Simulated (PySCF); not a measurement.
Isomers of C3H3F3O2. Method: PBE0-D3(BJ)/def2-SVP geometry optimisation, gas phase in PySCF 2.14.0. Energies are electronic, without zero-point or thermal terms, for one conformer each. No frequencies were run at this level. Point groups hold within 0.08 Å.

**Question.** Order them by energy at this level, lowest first, and give relative energies in kJ/mol.
A. `[F:1][CH:2]1[O:3][C@@H:4]([F:5])[C@H:6]([F:7])[O:8]1` with F1–C2–O3–C4 -119°, C2–O3–C4–F5 -103°, O3–C4–C6–F7 94°, C4–C6–O8–C2 27°
B. `[O:1]=[C:2]([OH:3])[CH2:4][C:5]([F:6])([F:7])[F:8]` with O1–C2–O3–H -2°, O1–C2–C4–C5 122°
C. `[CH3:1][O:2][C:3](=[O:4])[C:5]([F:6])([F:7])[F:8]` with C1–O2–C3–O4 0°

**Answer.** B (0.0), C (82.0), A (99.0).

As drawn, the lowest has a C=O bond, an O–H bond and a C(=O)–O unit, which the highest lacks.

| SMILES | E (Eh) | E rel (kJ/mol) | dipole (D) | point group | A, B, C (MHz) |
| --- | --- | --- | --- | --- | --- |
| O=C(O)CC(F)(F)F | -565.14383 | 0.0 | 1.69 | C1 | 3802, 1418, 1286 |
| COC(=O)C(F)(F)F | -565.11260 | 82.0 | 2.81 | near Cs | 3633, 1536, 1342 |
| FC1O[C@@H](F)[C@H](F)O1 | -565.10612 | 99.0 | 1.35 | C1 | 3003, 2062, 1517 |

**Question.** How do the relative energies change in single points at PBE0/IGLO-III (no added dispersion term) on the same geometries?

**Answer.** 
| SMILES | PBE0-D3(BJ)/def2-SVP (kJ/mol) | PBE0/IGLO-III (kJ/mol) | shift |
| --- | --- | --- | --- |
| O=C(O)CC(F)(F)F | 0.0 | 0.0 | 0.0 |
| COC(=O)C(F)(F)F | 82.0 | 83.3 | +1.3 |
| FC1O[C@@H](F)[C@H](F)O1 | 99.0 | 94.0 | -5.0 |

Each column counts from its own lowest isomer. The order is unchanged; the largest shift is 5.0 kJ/mol.

Wall-clock times with 11 atoms in the input: PBE0-D3(BJ)/def2-SVP geometry optimisation (3 runs), 42 to 50 s each; PBE0/IGLO-III NMR shielding (3 runs), 42 to 49 s each. They ran on one thread of Arm Neoverse V2 (where recorded). This isn't a like-for-like benchmark. Some hosts were shared, so the times are rough.
